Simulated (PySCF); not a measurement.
The PySCF input:
```python
from pyscf import gto, scf, dft

mol = gto.M(
    atom='''
Si   -0.275018   -0.362122    0.390210
H    -0.980901   -1.291621   -0.454986
F     0.536794    0.706814   -0.556439
''',
    basis='6-311++g**',
    charge=0,
    spin=2,
    verbose=4,
)

mf = dft.UKS(mol)
mf.xc = 'r2scan'
mf = mf.density_fit(auxbasis='def2-universal-jkfit')
mf.kernel()
```

Task: Give the HOMO energy at the level DF-R2SCAN/6-311++G** (PySCF).

Result: -4.81 eV

Task: Estimate the Mulliken (on the basis functions themselves) charges in atom order that DF-R2SCAN/6-311++G** returns for this input.

Result: Si1 0.29, H2 -0.04, F3 -0.25

Task: Give the total energy at the level DF-R2SCAN/6-311++G**.

Result: -389.8414 Eh

Task: Estimate the <S^2> that DF-R2SCAN/6-311++G** returns for this input.

Result: 2.003

Task: Give the number of basis functions at the level DF-R2SCAN/6-311++G**.

Result: 59

These values belong to the state on which the SCF converged, which isn't shown to be the lowest.
